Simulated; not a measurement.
Results of a calculation; reference values are marked as such.
All-electron atom: Cs II in [Kr] 4d10 5s1.75 5p6 5d0.25 (fractional occupations, a model configuration).

Level of theory: scalar-relativistic Kohn-Sham, r2SCAN, spin-unpolarised, spherical densities, finite nucleus; meta-GGA in the generalised Kohn-Sham scheme; Fermi nuclear charge, rms radius 4.8041 fm (a radial shooting solver on a logarithmic mesh with Libxc functionals).

Energy parts (hartree):
part                       energy
total                  -7787.2459
kinetic                 8204.5857
electron-nucleus      -18830.5314
Hartree                 3031.1234
exchange-correlation    -192.4236

Orbitals (lengths in bohr, moments of r in powers of bohr; <r^-3> diverges for s and p1/2; r(90%) holds 90 % of the orbital's charge):
orbital  occ.  eigenvalue (hartree)  r(90%)  <r^-3>      <r^4>
1s          2             -1318.036  0.0470       -  2.250e-06
2s          2             -207.6106   0.173       -  0.0003780
2p          6             -186.1454   0.160    6588  0.0002749
3s          2             -43.60843   0.438       -    0.01574
3p          6             -36.65785   0.444    1289    0.01653
3d         10             -26.46904   0.428   176.5    0.01419
4s          2              -8.51930   0.999       -     0.4344
4p          6              -6.28459    1.08   260.3     0.5833
4d         10              -3.02005    1.26   28.38      1.110
5s       1.75              -1.23589    2.52       -      17.55
5p          6              -0.73075    3.02   31.47      35.69
5d       0.25              -0.15769    5.95   1.319      534.1

The highest occupied level is 5d at -4.291 eV. The density falls to 0.001 e/bohr^3 at r = 4.10 bohr.

Run time: the calculation behind this took 0.1 s of wall time on one thread (processor not recorded).
